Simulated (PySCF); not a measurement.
# How good is the calculation?

Cartesian coordinates in Å; atom numbers follow the order of the lines, from 1:
```xyz
34

C    -4.390   -0.373   -1.171
C    -4.416    0.352    0.167
C    -3.035    0.684    0.731
C    -2.222   -0.544    1.103
Se   -0.454   -0.105    1.853
Si    0.755   -0.404   -0.069
C     0.795   -2.226   -0.531
C     0.014    0.575   -1.492
C     2.497    0.204    0.304
C     2.860    0.804    1.519
C     4.164    1.241    1.747
C     5.134    1.088    0.758
C     4.795    0.496   -0.458
C     3.491    0.059   -0.678
H    -3.906   -1.360   -1.100
H    -5.407   -0.539   -1.557
H    -3.840    0.210   -1.928
H    -4.977   -0.248    0.905
H    -4.980    1.293    0.057
H    -3.143    1.319    1.624
H    -2.470    1.287    0.000
H    -2.731   -1.133    1.881
H    -2.072   -1.216    0.246
H     1.403   -2.386   -1.436
H     1.228   -2.819    0.288
H    -0.217   -2.609   -0.735
H    -0.993    0.212   -1.752
H     0.648    0.473   -2.387
H    -0.053    1.643   -1.239
H     2.111    0.941    2.305
H     4.423    1.704    2.702
H     6.157    1.432    0.935
H     5.551    0.374   -1.238
H     3.247   -0.406   -1.639
```

The calculation (PySCF 2.14): shielding tensors at PBE0/pcSseg-1 (GIAO), geometry: PBE0-D3(BJ)/def2-SVP. Relativity neglected, fast rotation and ring inversion assumed for equivalent nuclei, no solvent, single conformer.

Reference values: measured (solution; U. Herzog, Habilitationsschrift, TU Bergakademie Freiberg, 2002/2003).
```
atoms         quantity  reference  computed  computed, scaled
  Se5  δ ⁷⁷Se vs Me2Se     -116.0    -170.5            -130.8
  Si6    δ ²⁹Si vs TMS        6.2      21.0               2.3
```

Computed shifts are σ(ref) − σ with the named reference compound (TMS for H and C) calculated as an isolated molecule at the same level. The measured values may be among those fitted. Shieldings were converted by a linear fit to measured shifts: ²⁹Si: δ = 270.31 − 0.810σ (rms 11.3 ppm, 110 shifts, 21.5 ppm with the 4 outliers that the fit left out vs TMS, solution or neat liquid); ⁷⁷Se: δ = 1606.32 − 0.895σ (rms 45.9 ppm, 29 shifts vs Me2Se, solution or neat liquid). Occasional misses reach two or three times the rms, and more in compound classes unlike the fitted ones.

Relativistic effects, spin–orbit coupling among them, are left out; they matter for Se and for the light atoms bonded to it.

The PBE0/pcSseg-1 NMR shielding run behind this (34 atoms in its input) took 67 s of wall time on 2 threads of AMD EPYC 9R45, with a peak memory of 2.9 GiB. The host was shared with other jobs.
